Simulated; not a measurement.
Reactions of FH3Si, SMILES `F[SiH3]`.

Program: an electronic-structure code. Geometries: PBE0-D4/def2-TZVP. ΔE: electronic, gas phase. CCSD(T)/CBS adds triple-zeta CCSD(T) − MP2 to the extrapolated MP2 energy (def2 sets, frozen cores). Small cases extrapolate CCSD(T) itself. DFT in def2-TZVPP. No spin–orbit coupling; open shells (•) take unrestricted orbitals. Elements past krypton have def2 core potentials. For Ge, Hf, Mg, Sn outer-core shells are correlated without core-valence functions, which leaves a few kJ/mol of doubt a bond. Scalar relativity is left out up to krypton. One conformer a species, not always the lowest.

```tsv
reaction	CCSD(T)/CBS(def2) (kJ/mol)
`F[SiH3]` + `[OH]`• → `F[SiH2]`• + H₂O	?
`F[SiH3]` + `N[CH2][GeH3]` → `N[CH]([SiH3])[GeH3]` + H–F	?
`F[SiH3]` + `[OH][Hf]([Cl])([Cl])[Cl]` → `[SiH3][O][Hf]([Cl])([Cl])[Cl]` + H–F	14
`F[SiH3]` + `CB(O)F` → `CB(F)O[SiH3]` + H–F	41
`F[SiH3]` + `[OH][Mg][OH]` → `[OH][Mg][O][SiH3]` + H–F	1
`F[SiH3]` + `[OH][Sn][O][SiH3]` → `[SiH3][O][Sn][O][SiH3]` + H–F	21
`F[SiH3]` + H₂S → `[SiH3]S` + H–F	71
```

Problem. Fill in the missing values. (Estimate.)

Solution. Computed: `F[SiH3]` + `[OH]`• → `F[SiH2]`• + H₂O: -111.0 kJ/mol; `F[SiH3]` + `N[CH2][GeH3]` → `N[CH]([SiH3])[GeH3]` + H–F: +129.2 kJ/mol.

Largest T1 diagnostic: 0.016, for `[OH][Sn][O][SiH3]`.

Extrapolated directly: `F[SiH3]` + `[OH]`• → `F[SiH2]`• + H₂O.

Wall times of runs on species here: PBE0-D4/def2-TZVP vibrational analysis (16 runs), 0.8 s to 2.2 min each. They ran on 2 to 4 threads of various AMD EPYC, Arm Neoverse and Intel Xeon processors (where recorded), plus one NVIDIA H100 GPU for 2 of the runs. Some shared hosts and GPUs; development build.
